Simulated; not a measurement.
Reaction (ligand exchange at a B–N bond): `BN[SiH2]NC` + `N#CO` → `BOC#N` + `CN[SiH2]N`

Gas-phase electronic energies from the program, PBE0-D4/def2-TZVP geometries. CCSD(T)/CBS adds triple-zeta CCSD(T) − MP2 to the extrapolated MP2 energy (def2 sets, frozen cores). This one scheme is used for every species. Each species was taken in one conformer, which may not be the lowest.

```csv
level,ΔE (kJ/mol)
HF/def2-TZVPP,2.6
MP2/def2-TZVPP,17.2
CCSD(T)/def2-TZVPP,17.1
CCSD/CBS(def2),13.1
```

Question: What does CCSD(T)/CBS give? (Best estimate.)

Answer: the program gave: +15.3 kJ/mol. The listed levels differ from it by -12.7, 1.9, 1.8, -2.2 kJ/mol.

Largest T1 diagnostic among the species: 0.016.

The D4 term adds +3.6 kJ/mol with B3LYP and +2.2 kJ/mol with PBE0; it sums over pairs of atoms, weighted by their polarisabilities, and B3LYP, whose exchange is more repulsive, gets the larger term. In def2-TZVPP, CCSD(T) changes the Hartree–Fock value by +14.5 kJ/mol (the triples alone add +2.2 kJ/mol) and MP2 changes it by +14.6 kJ/mol.

B3LYP here is the variant with VWN-RPA as its local correlation; programs differ in this.

CCSD(T)/CBS has its own doubt, a few kJ/mol and more with outer-core shells, so smaller differences from it don't rank the levels.

Wall times of runs on species here (4 to 14 atoms): PBE0-D4/def2-TZVPP single point (4 runs), 1.6 to 3.5 s each; CCSD(T)/def2-TZVPP single point (4 runs), 6.6 s to 4.5 min each. They ran on 2 to 4 threads of various AMD EPYC and Arm Neoverse processors. The hosts were shared, and the program was a development build.
